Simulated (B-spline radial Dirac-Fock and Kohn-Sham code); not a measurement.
**Two-hole binding energies of Np⁴⁺**

System: neptunium as Np⁴⁺ in the configuration [Rn] 5f3.

Input of the calculation (task.json; shells as n, l, electrons):

```json
{"items": [{
  "Z": 93,
  "q": 4,
  "cfg": [[1, 0, 2], [2, 0, 2], [2, 1, 6], [3, 0, 2], [3, 1, 6], [3, 2, 10], [4, 0, 2], [4, 1, 6], [4, 2, 10], [4, 3, 14], [5, 0, 2], [5, 1, 6], [5, 2, 10], [5, 3, 3], [6, 0, 2], [6, 1, 6]],
  "A": 237,
  "rrms": 5.7436,
  "do": ["binding", "quiet", "double"]
}]}
```

Run with: `python xray_run.py task.json out`

Model: multi-electron Dirac-Fock with separately optimised hole states, Breit and Lamb-shift corrections added in first order. Program: a radial B-spline solver. U is the two-hole binding energy less the two single-hole energies, the effective repulsion of the holes after relaxation. Each two-hole energy is an average over J within one jj subconfiguration.

| holes | E(a) (eV) | E(b) (eV) | E(ab) (eV) | U (eV) |
| --- | --- | --- | --- | --- |
| 1s⁻² | 118711.8 | 118711.8 | 239493.2 | 2069.6 |
| 1s⁻¹ 3p3/2⁻¹ | 118711.8 | 4490.7 | 123354.3 | 151.8 |
| 1s⁻¹ 3d5/2⁻¹ | 118711.8 | 3715.6 | 122564.9 | 137.5 |
| 2p3/2⁻² | 17657.8 | 17657.8 | 35633.7 | 318.0 |
| 2s⁻¹ 3p1/2⁻¹ | 22481.1 | 5420.8 | 28046.5 | 144.6 |
| 2s⁻¹ 3d5/2⁻¹ | 22481.1 | 3715.6 | 26331.5 | 134.8 |
| 2p1/2⁻¹ 3p3/2⁻¹ | 21648.8 | 4490.7 | 26272.1 | 132.7 |
| 2p1/2⁻¹ 3d3/2⁻¹ | 21648.8 | 3900.7 | 25691.5 | 142.0 |
| 2p3/2⁻¹ 3p1/2⁻¹ | 17657.8 | 5420.8 | 23223.6 | 144.9 |
| 2p3/2⁻¹ 3d3/2⁻¹ | 17657.8 | 3900.7 | 21702.9 | 144.3 |
| 3p1/2⁻¹ 3p3/2⁻¹ | 5420.8 | 4490.7 | 10004.1 | 92.6 |
| 3d3/2⁻² | 3900.7 | 3900.7 | 7908.7 | 107.3 |
| 4d3/2⁻¹ 4d5/2⁻¹ | 868.4 | 823.4 | 1733.0 | 41.2 |
| 4f5/2⁻¹ 4f7/2⁻¹ | 464.0 | 452.5 | ? | ? |

Task: Give the missing two-hole energy and U.

Result: E(ab) = 959.2 eV and U = 42.7 eV.
